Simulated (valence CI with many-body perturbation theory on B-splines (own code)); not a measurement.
## Questions on Ts⁸⁵⁺

Method: configuration interaction combined with many-body perturbation theory (CI+MBPT): four valence electrons over a frozen Dirac-Fock core [Ar] 3d10, a basis of 11 s, 11 p, 10 d, 8 f, 5 g, 2 h functions for each j, with the one-electron correlation potential Σ1 (screened to all orders), the two-electron term Σ2, the three-electron term Σ3, Breit, model QED; selected single and double excitations, second order for the rest, scaled by the run's own slope (own B-spline code, finite nucleus).

No measured spectrum was set against this ion. As an estimate, large intervals hold to a few tenths of a per cent, small ones and those within an open d or f shell to about a per cent. Among the levels kept, up to 350 cm⁻¹ of a level comes from second order outside the variational space, and about a tenth of that is noise between levels of different J, which matters for small intervals. The list stops below the first excitations out of the core. The start configuration was taken from a lighter ion of the sequence.

Levels are named by their leading jj configuration (3d3/2^4 stands for four electrons in 3d with j = 3/2), which in mixed levels can hold well under half, so a name can repeat and another be missing.

Rates and lifetimes use the calculated energies. Strong lines usually hold to 10 to 20 %, long lifetimes can be off by a factor of two.

(1) What is the ground level?

(2) Where does the other parity begin?

(3) Name the longest-lived excited levels whose lifetime is computed, and their main decay.

(4) Among levels below 252.94 Ry, which E1 lines absorb most strongly from the ground level?

(5) How well does LS coupling describe the low levels?

Results:

(1) (4s^2 4p1/2^2) J=0, composition 67 % 4s2 4p2 3P + 33 % 4s2 4p2 1S.

(2) At (4s 4p1/2^2 4p3/2) J=2, 107.50 Ry.

(3) (4s^2 4p1/2 4p3/2) J=2 at 91.76 Ry lives 278 ps, mostly by E2 to (4s^2 4p1/2^2) J=0; (4s^2 4p1/2 4p3/2) J=1 at 91.25 Ry lives 105 ps, mostly by M1 to (4s^2 4p1/2^2) J=0.

(4) to (4s^2 4p1/2 4d3/2) J=1 at 0.7781 nm, f = 2.63; to (4s 4p1/2^2 4p3/2) J=1 at 0.8332 nm, f = 1.04; to (4s^2 4p1/2 5s) J=1 at 0.3605 nm, f = 0.114.

(5) Among the lowest 20 levels the leading LS term, summed over configurations, holds 51 % on average. For single configurations the figures are 50 % in LS and 99 % in jj coupling. Terms mix most in the J = 2 level at 148.55 Ry, where the leading one holds 26 %.

The run behind this took 70 s of wall time on one thread of AMD EPYC 9R45 (Zen 5). The host was shared with other jobs, which can slow a run.
